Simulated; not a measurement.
Isolated molecules relaxed with PBE0-D4/def2-TZVP; ΔE leaves out vibrations. CCSD(T)/CBS is the MP2 limit (def2-TZVPP, def2-QZVPP) plus CCSD(T) − MP2 in def2-TZVPP, frozen cores. This one scheme is used for every species. DFT in def2-TZVPP. B3LYP here is the variant with VWN-RPA as its local correlation; programs differ in this. One conformer a species, not always the lowest.

Reaction (formal exchange of groups at a C–Si bond): `C[SiH](F)[SiH2]O` + `CCC(N)=O` → `CC(C)C(N)=O` + `O[SiH2][SiH2]F`

Problem. Is it downhill or uphill in electronic energy at CCSD(T)/CBS, and by how much? (Estimate.)

Solution. The program gave: Uphill: ΔE = +44.1 kJ/mol.

Problem. What do these levels give: PBE-D4, PBE, r2SCAN, PBE0, B3LYP, HF/def2-TZVPP, SCS-MP2/def2-TZVPP, CCSD(T)/def2-TZVPP, MP2/def2-QZVPP, SCS-MP2/def2-QZVPP, HF/CBS(def2), CCSD/CBS(def2)? (Estimate.)

Solution. The calculation gave: PBE-D4 51.0, PBE 52.4, r2SCAN 52.2, PBE0 50.8, B3LYP 50.1, HF/def2-TZVPP 42.9, SCS-MP2/def2-TZVPP 40.2, CCSD(T)/def2-TZVPP 42.0, MP2/def2-QZVPP 43.2, SCS-MP2/def2-QZVPP 41.4, HF/CBS(def2) 42.9, CCSD/CBS(def2) 44.5 kJ/mol.

Largest T1 diagnostic among the species: 0.013.

Wall times of runs on species here: PBE0-D4/def2-TZVP vibrational analysis (3 runs), 82 s to 11 min each. They ran on 2 to 4 threads of AMD EPYC 7R13 or Arm Neoverse V1 (where recorded), plus one NVIDIA H100 GPU for one of the runs. Some shared hosts and GPUs; development build.
